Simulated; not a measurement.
Values are calculated unless marked as measured or tabulated.
Bk4+, configuration [Rn] 5f7. Level of theory: Dirac Kohn-Sham, PBEsol, spin-unpolarised, spherical densities, finite nucleus; open shells fill j = l - 1/2 first; Fermi nuclear charge, rms radius 5.82 fm (estimated from 0.836 A^(1/3) + 0.57 fm) (a radial shooting solver on a logarithmic mesh with Libxc functionals).

Unscreened Slater integrals over Kohn-Sham orbitals (hartree). Large and small components are both included. Empty in this configuration: 6d3/2.

integral,value
"F0(5f7/2,5f7/2)",0.80250
"F2(5f7/2,5f7/2)",0.40127
"F4(5f7/2,5f7/2)",0.26262
"F6(5f7/2,5f7/2)",0.19299
"F0(5f7/2,5f5/2)",0.81165
"F2(5f7/2,5f5/2)",0.40587
"F4(5f7/2,5f5/2)",0.26571
"G2(5f7/2,5f5/2)",0.40529
"G4(5f7/2,5f5/2)",0.26540
"G6(5f7/2,5f5/2)",0.19509
"F0(5f7/2,6p3/2)",0.62471
"F2(5f7/2,6p3/2)",0.27281
"G2(5f7/2,6p3/2)",0.16892
"G4(5f7/2,6p3/2)",0.12712
"F0(5f7/2,6p1/2)",0.68943
"G4(5f7/2,6p1/2)",0.17246
"F0(5f7/2,6d3/2)",0.50917
"F2(5f7/2,6d3/2)",0.18185
"G3(5f7/2,6d3/2)",0.078991
"G5(5f7/2,6d3/2)",0.060542
"F0(5f5/2,5f5/2)",0.82113
"F2(5f5/2,5f5/2)",0.41091
"F4(5f5/2,5f5/2)",0.26918
"F0(5f5/2,6p3/2)",0.62838
"F2(5f5/2,6p3/2)",0.27021
"G2(5f5/2,6p3/2)",0.16205
"G4(5f5/2,6p3/2)",0.12276
"F0(5f5/2,6p1/2)",0.69453
"G2(5f5/2,6p1/2)",0.22979
"F0(5f5/2,6d3/2)",0.51110
"F2(5f5/2,6d3/2)",0.17861
"G1(5f5/2,6d3/2)",0.094609
"G3(5f5/2,6d3/2)",0.074943
"F0(6p3/2,6p3/2)",0.54913
"F2(6p3/2,6p3/2)",0.30255
"F0(6p3/2,6p1/2)",0.58383
"G2(6p3/2,6p1/2)",0.29840
"F0(6p3/2,6d3/2)",0.47085
"F2(6p3/2,6d3/2)",0.24226
"G1(6p3/2,6d3/2)",0.28546
"G3(6p3/2,6d3/2)",0.18031
"F0(6p1/2,6p1/2)",0.63007
"F0(6p1/2,6d3/2)",0.48911
"G1(6p1/2,6d3/2)",0.22701
"F0(6d3/2,6d3/2)",0.42267
"F2(6d3/2,6d3/2)",0.23028

Run time: the calculation behind this took 0.29 s (wall time) on one thread (processor not recorded).
